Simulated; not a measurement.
trans-[Co(NH3)2(acac)2]+ (C10H20CoN2O4⁺), relaxed as a singlet with RKS r2SCAN-D4/def2-SVP, starting from the GFN2-xTB geometry. Force threshold 0.03 eV/Å.

The restricted singlet is unstable towards broken spin symmetry in Hartree–Fock (as tested in another run); at r2SCAN-D4/def2-SVP this wasn't settled.

Start:

Cartesian coordinates in Å:
```
Co 0.002 -0.005 0.001
N 0.148 -1.818 0.824
H 0.750 -1.821 1.648
H 0.540 -2.484 0.158
H -0.771 -2.154 1.114
N -0.147 1.808 -0.821
H -0.709 1.802 -1.671
H 0.777 2.166 -1.068
H -0.583 2.462 -0.170
O -1.846 -0.254 -0.215
C -2.468 -0.722 -1.218
C -3.966 -0.777 -1.098
C -1.858 -1.176 -2.388
C -0.473 -1.164 -2.555
C 0.119 -1.682 -3.837
O 0.354 -0.741 -1.690
H -4.420 -1.219 -1.978
H -4.239 -1.352 -0.216
H -4.352 0.230 -0.955
H -2.476 -1.556 -3.183
H -0.649 -2.040 -4.514
H 0.816 -2.487 -3.615
H 0.690 -0.890 -4.317
O 1.850 0.245 0.219
C 2.469 0.722 1.220
C 3.967 0.781 1.100
C 1.858 1.181 2.387
C 0.473 1.163 2.554
C -0.122 1.685 3.833
O -0.353 0.733 1.691
H 4.422 1.182 1.999
H 4.354 -0.217 0.906
H 4.238 1.400 0.247
H 2.473 1.568 3.180
H 0.645 2.037 4.513
H -0.701 0.897 4.309
H -0.812 2.496 3.607
```

```tsv
step	energy (eV)	largest force component (eV/Å)	SCF passes
1	-59458.5191	0.865	26
2	-59458.6524	0.353	25
3	-59458.6778	0.052	25
4	-59458.6795	0.045	25
5	-59458.6828	0.082	24
6	-59458.6855	0.085	24
7	-59458.6873	0.095	24
8	-59458.6881	0.082	25
9	-59458.6888	0.022	26
```

Force components are those of the run's own axes.

End:

Cartesian coordinates in Å:
```
Co 0.000 0.001 0.000
N 0.235 -1.701 0.916
H 0.823 -1.612 1.751
H 0.678 -2.380 0.291
H -0.674 -2.070 1.210
N -0.235 1.702 -0.916
H -0.817 1.612 -1.755
H 0.673 2.076 -1.204
H -0.686 2.378 -0.293
O -1.853 -0.318 -0.126
C -2.465 -0.694 -1.187
C -3.958 -0.755 -1.062
C -1.834 -1.045 -2.395
C -0.438 -1.143 -2.543
C 0.157 -1.669 -3.815
O 0.416 -0.821 -1.644
H -4.441 -1.096 -1.986
H -4.228 -1.431 -0.235
H -4.344 0.241 -0.789
H -2.463 -1.346 -3.234
H -0.607 -1.941 -4.554
H 0.779 -2.549 -3.590
H 0.833 -0.912 -4.244
O 1.853 0.320 0.125
C 2.465 0.693 1.187
C 3.958 0.757 1.061
C 1.834 1.041 2.396
C 0.439 1.142 2.543
C -0.156 1.665 3.817
O -0.415 0.823 1.643
H 4.443 1.069 1.994
H 4.343 -0.229 0.754
H 4.226 1.460 0.256
H 2.463 1.339 3.236
H 0.608 1.928 4.558
H -0.839 0.911 4.239
H -0.771 2.552 3.594
```

By distances, no bond broke or formed. The bond that changes most is Co1–N2, from 2.00 to 1.95 Å (atoms count from 1).

No frequencies were taken in this run, so the end may be a saddle point.

Run time 38 s (2 threads of AMD EPYC 7R13 on a shared host and a share (18 GiB) of an NVIDIA H100 80GB HBM3), peak host memory 1.1 GiB.
